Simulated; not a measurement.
Results of the Gaussian-basis code of the program.

Basis-set series for CH₃Cl₃Ti (`[CH3][Ti]([Cl])([Cl])[Cl]`). Charge 0, multiplicity 1. Geometry: relaxed with PBE0-D4/def2-TZVP.

| functional | basis | functions | energy (Eh) | HOMO (eV) | LUMO (eV) |
| --- | --- | --- | --- | --- | --- |
| PBE0-D4 | def2-SVP | 114 | -2268.91145 | -8.98 | -3.15 |
| PBE0-D4 | def2-TZVPP | 263 | -2269.54697 | -8.94 | -3.10 |
| ωB97M-V | def2-SVP | 114 | -2269.45489 | -11.34 | -0.87 |
| ωB97M-V | def2-TZVPP | 263 | -2270.08755 | -11.35 | -0.87 |

Task: Give the rows for def2-QZVPP. (An estimate is asked.)

Result: The calculation gave: 
```csv
functional,basis,functions,energy (Eh),HOMO (eV),LUMO (eV)
PBE0-D4,def2-QZVPP,450,-2269.60618,-8.95,-3.12
ωB97M-V,def2-QZVPP,450,-2270.14357,-11.36,-0.90
```

Scalar relativity is left out up to krypton.

Wall-clock times of runs on this molecule (8 atoms): PBE0-D4/def2-SVP single point, 1.6 s; PBE0-D4/def2-TZVP vibrational analysis, 2.2 min. They ran on 4 threads of AMD EPYC 7R43. The hosts were shared with other jobs. The program was a development build.
